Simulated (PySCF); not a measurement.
Isomers C$_{6}$H$_{8}$F$_{3}$N$_{3}$:

A. `InChI=1S/C6H8F3N3/c1-4(2)12-5(3-10-11-12)6(7,8)9/h3-4H,1-2H3`
B. `C1=NN(C(C)C)N=C1C(F)(F)F`
C. `C(c1c(C)nn(CC)n1)(F)(F)F`
D. `FC(c1nnn(CC)c1C)(F)F`

Spectrum 1. 1H NMR (300 MHz, computed): δ 7.79 (m, 1H), 4.85 (sept, 1H), 1.62 (d, 6H). 13C{1H} NMR (computed): δ 146.0 (C), 136.4 (CH), 131.0 (C), 58.9 (CH), 25.3 (CH3).

Spectrum 2. 1H NMR (300 MHz, computed): δ 4.40 (q, 2H), 2.58 (s, 3H), 1.42 (t, 3H). 13C{1H} NMR (computed): δ 143.0 (C), 140.2 (C), 132.0 (C), 44.5 (CH2), 18.5 (CH3), 9.9 (CH3).

Spectrum 3. 1H NMR (300 MHz, computed): δ 8.05 (m, 1H), 4.72 (sept, 1H), 1.76 (d, 6H). 13C{1H} NMR (computed): δ 138.4 (CH), 134.3 (C), 131.2 (C), 53.3 (CH), 25.6 (CH3).

Spectrum 4. 1H NMR (300 MHz, computed): δ 4.44 (q, 2H), 2.68 (s, 3H), 1.47 (t, 3H). 13C{1H} NMR (computed): δ 149.8 (C), 142.7 (C), 131.7 (C), 51.7 (CH2), 19.3 (CH3), 12.3 (CH3).

- GIAO PBE0/pcSseg-1 shieldings
- geometry from GFN2-xTB
- program: PySCF 2.14
- rapidly exchanging positions averaged, non-relativistic Hamiltonian, no solvent, one computed conformer

Scale: TMS for 1H and 13C (reference shieldings calculated alike). Splittings of carbon signals by F and P are missing where no couplings were computed. Where no couplings were computed, multiplicities follow the n + 1 count of equivalent neighbours, and m marks all less simple cases (inequivalent or close neighbours, rings, F or P nearby). Shifts are as computed. Against solution values, carbons near 30 ppm lie about +3 ppm off and those near 130 ppm about +5 ppm. Of 1211 compounds with measured shifts, 218 miss one by over three times the rms of a fit or turn the order of signals round; such compounds aren't used in these exercises.

Q: Match each spectrum to its structure.

A: 1–B, 2–D, 3–A, 4–C.

- Spectrum 1 (B): 5 13C signals; δC 131.0 is a CF3 carbon; δC 58.9 is an sp3 CH bonded to N.
- Spectrum 2 (D): 6 13C signals; δC 132.0 is a CF3 carbon; δC 44.5 is an sp3 CH2 bonded to N.
- Spectrum 3 (A): 5 13C signals; δC 131.2 is a CF3 carbon; δC 53.3 is an sp3 CH bonded to N.
- Spectrum 4 (C): 6 13C signals; δC 131.7 is a CF3 carbon; δC 51.7 is an sp3 CH2 bonded to N.

Run times: 4 timed runs behind this (PBE0/pcSseg-1 NMR shielding; inputs of 20 atoms) took 52 s to 2.5 min of wall time each, on one thread of Arm Neoverse V1 (where recorded). Some hosts were shared, so the times are rough.
